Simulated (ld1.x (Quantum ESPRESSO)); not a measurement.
## Wu–Cohen PAW dataset for protactinium, scalar-relativistic all-electron reference.

ld1.x (Quantum ESPRESSO) 7.5 was run on this input:

```
&input
   title='Pa', zed=91., rel=1, dft='WC', iswitch=3,
   config='[Rn] 5f2 6d2 7s1 7p0',
   nld=4, rlderiv=3.15, eminld=-9.0, emaxld=5.0, deld=0.04
 /
 &inputp
   pseudotype=3, lpaw=.true., tm=.true., lloc=-1, rcloc=1.20,
   nlcc=.true., new_core_ps=.true., rcore=1.20,
   which_augfun='BESSEL', rmatch_augfun=0.85,
   file_pseudopw='Pa.UPF', file_wfcaegen='ae.wfc', file_wfcncgen='nc.wfc', file_beta='beta', file_chi='chi', file_wfcusgen='us.wfc'
 /
8
6S  1  0   2.00   0.00  2.20  2.35  0.0
7S  2  0   1.00   0.00  2.20  2.35  0.0
6P  2  1   6.00   0.00  2.40  2.90  0.0
7P  3  1   0.00   0.00  2.40  2.90  0.0
5D  3  2  10.00   0.00  1.20  1.35  0.0
6D  4  2   2.00   0.00  1.20  1.35  0.0
5F  4  3   2.00   0.00  1.70  1.85  0.0
5F  4  3   0.00   0.40  1.70  1.85  0.0
 &test
   configts(1)='5d10 5f2 6s2 6p6 6d2 7s1 7p0'
 /
```

Command:

```bash
ld1.x < Pa.in > Pa.out
```

Output (shortened: banner, matrices, multipoles, cross overlaps and the repeated all-electron block are left out):

```
Program LD1 v.7.5
     --------------------------- All-electron run ----------------------------

     Pa
     scalar relativistic calculation

     atomic number is 91.00
     dft =WC   lsd =0 sic =0 latt =0  beta=0.20 tr2=1.0E-14
     Exchange-correlation= WC
                           (   1   4  11   4   0   0   0)
     mesh =1291 r(mesh) = 100.90107 a.u. xmin = -7.00 dx = 0.01250
     1 Ry =  13.60569312 eV, c = 137.03599908

     n l     nl                  e(Ry)          e(Ha)          e(eV)
     1 0     1S 1( 2.00)     -8308.6689     -4154.3345   -113045.1997
     2 0     2S 1( 2.00)     -1546.9121      -773.4561    -21046.8113
     2 1     2P 1( 6.00)     -1289.2090      -644.6045    -17540.5821
     3 0     3S 1( 2.00)      -388.9894      -194.4947     -5292.4702
     3 1     3P 1( 6.00)      -317.2884      -158.6442     -4316.9287
     4 0     4S 1( 2.00)       -98.3134       -49.1567     -1337.6217
     4 1     4P 1( 6.00)       -74.8932       -37.4466     -1018.9737
     3 2     3D 1(10.00)      -254.2047      -127.1024     -3458.6311
     5 0     5S 1( 2.00)       -21.5980       -10.7990      -293.8556
     5 1     5P 1( 6.00)       -14.4112        -7.2056      -196.0741
     4 2     4D 1(10.00)       -51.0211       -25.5106      -694.1781
     6 0     6S 1( 2.00)        -3.2965        -1.6483       -44.8517
     5 2     5D 1(10.00)        -6.7799        -3.3900       -92.2459
     4 3     4F 1(14.00)       -25.5860       -12.7930      -348.1149
     6 1     6P 1( 6.00)        -1.5889        -0.7945       -21.6181
     5 3     5F 1( 2.00)        -0.1149        -0.0575        -1.5638
     6 2     6D 1( 2.00)        -0.1413        -0.0706        -1.9223
     7 0     7S 1( 1.00)        -0.2840        -0.1420        -3.8645
     7 1     7P 1( 0.00)        -0.0719        -0.0359        -0.9778

     final scf error:  5.7E-15 reached in  34 iterations

     Etot =  -54408.452013 Ry,  -27204.226006 Ha, -740264.701380 eV

     Ekin =   63779.656092 Ry,   31889.828046 Ha,  867766.428275 eV
     Encl = -137563.950211 Ry,  -68781.975105 Ha,-1871652.891353 eV
     Eh   =   20298.033669 Ry,   10149.016835 Ha,  276168.817107 eV
     Exc  =    -922.191563 Ry,    -461.095782 Ha,  -12547.055410 eV

     normalization and overlap integrals

     s(1S/1S) =  1.000000  <r> =   0.0139  <r2> =    0.0003  r(max) =   0.0082
     s(2S/2S) =  1.000000  <r> =   0.0582  <r2> =    0.0040  r(max) =   0.0492
     s(2P/2P) =  1.000000  <r> =   0.0541  <r2> =    0.0036  r(max) =   0.0419
     s(3S/3S) =  1.000000  <r> =   0.1502  <r2> =    0.0258  r(max) =   0.1390
     s(3P/3P) =  1.000000  <r> =   0.1543  <r2> =    0.0276  r(max) =   0.1407
     s(4S/4S) =  1.000000  <r> =   0.3258  <r2> =    0.1197  r(max) =   0.3093
     s(4P/4P) =  1.000000  <r> =   0.3507  <r2> =    0.1396  r(max) =   0.3293
     s(3D/3D) =  1.000000  <r> =   0.1403  <r2> =    0.0230  r(max) =   0.1152
     s(5S/5S) =  1.000000  <r> =   0.6817  <r2> =    0.5192  r(max) =   0.6467
     s(5P/5P) =  1.000000  <r> =   0.7679  <r2> =    0.6616  r(max) =   0.7147
     s(4D/4D) =  1.000000  <r> =   0.3643  <r2> =    0.1527  r(max) =   0.3334
     s(6S/6S) =  1.000000  <r> =   1.5097  <r2> =    2.5466  r(max) =   1.3863
     s(5D/5D) =  1.000000  <r> =   0.9066  <r2> =    0.9337  r(max) =   0.8201
     s(4F/4F) =  1.000000  <r> =   0.3623  <r2> =    0.1539  r(max) =   0.2906
     s(6P/6P) =  1.000000  <r> =   1.8711  <r2> =    3.9461  r(max) =   1.6514
     s(5F/5F) =  1.000000  <r> =   1.6486  <r2> =    3.5830  r(max) =   1.1070
     s(6D/6D) =  1.000000  <r> =   3.4611  <r2> =   14.5064  r(max) =   2.5260
     s(7S/7S) =  1.000000  <r> =   4.1875  <r2> =   19.8522  r(max) =   3.5846
     s(7P/7P) =  1.000000  <r> =   6.4453  <r2> =   48.1589  r(max) =   5.0868

     ------------------------ End of All-electron run ------------------------

     --------------------- Generating PAW atomic setup --------------------

      Generating local potential from pseudized AE potential:
      Matching radius rcloc =   1.2000

      Local pseudo, rcloc= 1.208 Estimated cut-off energy=    17.05 Ry

      Computing core charge for nlcc:

       r > 1.21 : true rho core
      Core charge pseudized with two Bessel functions
      Integrated core pseudo-charge :  10.80
      Wfc-us  6S rcutus= 2.373  Estimated cut-off energy=     9.87 Ry
      Wfc-us  7S rcutus= 2.373  Estimated cut-off energy=    19.69 Ry
      Wfc-us  6P rcutus= 2.898  Estimated cut-off energy=    10.21 Ry
      Wfc-us  7P rcutus= 2.898  Estimated cut-off energy=    18.73 Ry
      Wfc-us  5D rcutus= 1.335  Estimated cut-off energy=    68.24 Ry
      Wfc-us  6D rcutus= 1.335  Estimated cut-off energy=   117.01 Ry
      Wfc-us  5F rcutus= 1.848  Estimated cut-off energy=    46.08 Ry
      Wfc-us  5F rcutus= 1.848  Estimated cut-off energy=    49.37 Ry

     Required augmentation: BESSEL   radius:    0.850000
     Suggested rho cutoff for augmentation: 213.27 Ry

     Estimated PAW energy =-1269.711445 Ryd

     ------------------- End of pseudopotential generation -------------------

     Computing logarithmic derivative in   3.14373
     Computing logarithmic derivative in   3.14373
     Computing the partial wave expansion
     R is outside the sphere for l=    0 j= 0.00
     R is outside the sphere for l=    0 j= 0.00
     R is outside the sphere for l=    1 j= 0.00
     R is outside the sphere for l=    1 j= 0.00
     R is outside the sphere for l=    2 j= 0.00
     R is outside the sphere for l=    2 j= 0.00
     R is outside the sphere for l=    3 j= 0.00
     R is outside the sphere for l=    3 j= 0.00

     ---------------------- Testing the pseudopotential ----------------------

     Pa
     scalar relativistic calculation

     atomic number is 91.00   valence charge is 23.00
     dft = SLA  PW   WCX  PBC   lsd =0 sic =0 latt =0  beta=0.20 tr2=1.0E-14
     mesh =1291 r(mesh) = 100.90107 xmin = -7.00 dx = 0.01250

     n l     nl             e AE (Ry)        e PS (Ry)    De AE-PS (Ry)
     3 2     5D   1(10.00)       -6.77995       -6.77967       -0.00027
     4 3     5F   1( 2.00)       -0.11494       -0.11478       -0.00016
     1 0     6S   1( 2.00)       -3.29654       -3.29659        0.00005
     2 1     6P   1( 6.00)       -1.58890       -1.58888       -0.00002
     4 2     6D   1( 2.00)       -0.14128       -0.14126       -0.00003
     2 0     7S   1( 1.00)       -0.28403       -0.28406        0.00003
     3 1     7P   1( 0.00)       -0.07187       -0.07190        0.00003

     eps = 4.5E-15  iter = 24

     Etot =  -54408.452013 Ry,  -27204.226006 Ha, -740264.701380 eV
     Etotps = -1269.711440 Ry,    -634.855720 Ha,  -17275.304212 eV

     Ekin =     689.481985 Ry,     344.740992 Ha,    9380.880295 eV
     Encl =   -1355.143766 Ry,    -677.571883 Ha,  -18437.670213 eV
     Ehrt =     318.142528 Ry,     159.071264 Ha,    4328.549607 eV
     Ecxc =    -922.192187 Ry,    -461.096094 Ha,  -12547.063901 eV
     (Ecc =     -24.197918 Ry,     -12.098959 Ha,    -329.229448 eV)

     ---------------------- End of pseudopotential test ----------------------
```

The ghost test of this file was not conclusive. Its overlap operator is not positive definite in a basis up to 400 Ry (lowest eigenvalue s -0.32, p -0.35, d -0.62), so the file is unfit for use: the generalised eigenproblem breaks down once the basis is large enough, and its test numbers describe a broken file.

Generation and configuration tests took about 1.9 s on one core of a shared server CPU.

Transferability test of the new file with ld1.x, input:

```
&input
   title='Pa', zed=91., rel=1, dft='WC', iswitch=2,
   config='[Rn] 5f2 6d2 7s1 7p0'
 /
 &test
   file_pseudo='Pa.UPF', nconf=8,
   configts(1)='5d10 5f2 6s2 6p6 6d2 7s1 7p0',
   configts(2)='5d10 5f2 6s2 6p6 6d1 7s2 7p0',
   configts(3)='5d10 5f2 6s2 6p6 6d1 7s1 7p0',
   configts(4)='5d10 5f2 6s2 6p6 6d1 7s0 7p0',
   configts(5)='5d10 5f1 6s2 6p6 6d2 7s2 7p0',
   configts(6)='5d10 5f2 6s2 6p6 6d1.5 7s1.5 7p0',
   configts(7)='5d10 5f3 6s2 6p6 6d1 7s0 7p0',
   configts(8)='5d10 5f2 6s2 6p6 6d1 7s0 7p2'
 /
```

```bash
ld1.x < Pa.test.in > Pa.test.out
```

Pseudopotential blocks of its output, shortened (energy terms left out):

```
     ---------------------- Testing the pseudopotential ----------------------

     n l     nl             e AE (Ry)        e PS (Ry)    De AE-PS (Ry)
     3 2     5D   1(10.00)       -6.77995       -6.77967       -0.00028
     4 3     5F   1( 2.00)       -0.11494       -0.11478       -0.00016
     1 0     6S   1( 2.00)       -3.29654       -3.29659        0.00005
     2 1     6P   1( 6.00)       -1.58890       -1.58888       -0.00002
     4 2     6D   1( 2.00)       -0.14128       -0.14126       -0.00003
     2 0     7S   1( 1.00)       -0.28403       -0.28406        0.00003
     3 1     7P   1( 0.00)       -0.07187       -0.07190        0.00003

     eps = 9.8E-15  iter = 24

     Etot =  -54408.452013 Ry,  -27204.226006 Ha, -740264.701381 eV
     Etotps = -1269.711439 Ry,    -634.855720 Ha,  -17275.304194 eV

     ---------------------- End of pseudopotential test ----------------------
```

The test run then stopped with an error in new_paw_hamiltonian: “negative rho”.
